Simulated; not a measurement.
Reactions of CH$_{5}$ClSn, SMILES `Cl[CH2][SnH3]`.

Program: an electronic-structure code. Geometries: PBE0-D4/def2-TZVP. ΔE: electronic, gas phase. CCSD(T)/CBS is the MP2 limit (def2-TZVPP, def2-QZVPP) plus CCSD(T) − MP2 in def2-TZVPP, frozen cores. This one scheme is used for every species, atoms too. DFT in def2-TZVPP. B3LYP here is the variant with VWN-RPA as its local correlation; programs differ in this. No spin–orbit coupling; open shells (•) take unrestricted orbitals. Spin–orbit coupling would lower the free atoms: a little for C, Cl; strongly for Sn. def2 core potentials past Kr. For Se, Sn outer-core shells are correlated without core-valence functions, so the limit isn't a true one: a few kJ/mol of doubt a bond, and 10 to 20 or more in all where bonds break to atoms. Scalar relativity is left out up to krypton. Each species was taken in one conformer, which may not be the lowest.

```tsv
reaction	CCSD(T)/CBS(def2) (eV)
`Cl[CH2][SnH3]` + H–F → `FCCl` + `[SnH4]`	?
`Cl[CH2][SnH3]` → C• + Cl• + 5 H• + Sn•	23.41
`Cl[CH2][SnH3]` + `C[SeH]` → `C[Se][SnH3]` + `CCl`	-1.06
`Cl[CH2][SnH3]` + `N=CS` → `N=C[S][SnH3]` + `CCl`	-0.87
`Cl[CH2][SnH3]` → `[CH2]` (triplet) + `[Cl][SnH3]`	3.05
`Cl[CH2][SnH3]` + H₂ → `CCl` + `[SnH4]`	-0.42
`Cl[CH2][SnH3]` + CH₃SH → `C[S][SnH3]` + `CCl`	-0.85
`Cl[CH2][SnH3]` + `C[SiH2][B]([AlH2])[SiH3]` → `[CH3][SnH2][CH2]Cl` + `[AlH2][B]([SiH3])[SiH3]`	?
`Cl[CH2][SnH3]` + H₂ → `[CH3][SnH3]` + HCl	?
`Cl[CH2][SnH3]` + CH₃OH → `C[O][SnH3]` + `CCl`	-0.41
```

**Question.** Fill in the missing values. (Best estimate.)

**Answer.** The calculation gave: `Cl[CH2][SnH3]` + H–F → `FCCl` + `[SnH4]`: +0.69 eV; `Cl[CH2][SnH3]` + `C[SiH2][B]([AlH2])[SiH3]` → `[CH3][SnH2][CH2]Cl` + `[AlH2][B]([SiH3])[SiH3]`: +0.05 eV; `Cl[CH2][SnH3]` + H₂ → `[CH3][SnH3]` + HCl: -1.00 eV.

Largest T1 diagnostic: 0.015, for `[AlH2][B]([SiH3])[SiH3]`.

Wall-clock times of runs on species here (2 to 15 atoms): PBE0-D4/def2-TZVPP single point (21 runs), 0.05 to 5.5 s each; PBE0-D4/def2-TZVP relaxation (20 runs), 0.15 to 55 s each; CCSD(T)/def2-TZVPP single point (21 runs), 0.1 s to 19 min each; PBE0-D4/def2-TZVP vibrational analysis (16 runs), 0.15 s to 2.9 min each. They ran on 2 to 4 threads of various AMD EPYC, Arm Neoverse and Intel Xeon processors (where recorded). Some hosts were shared, so the times are rough. The program was a development build.
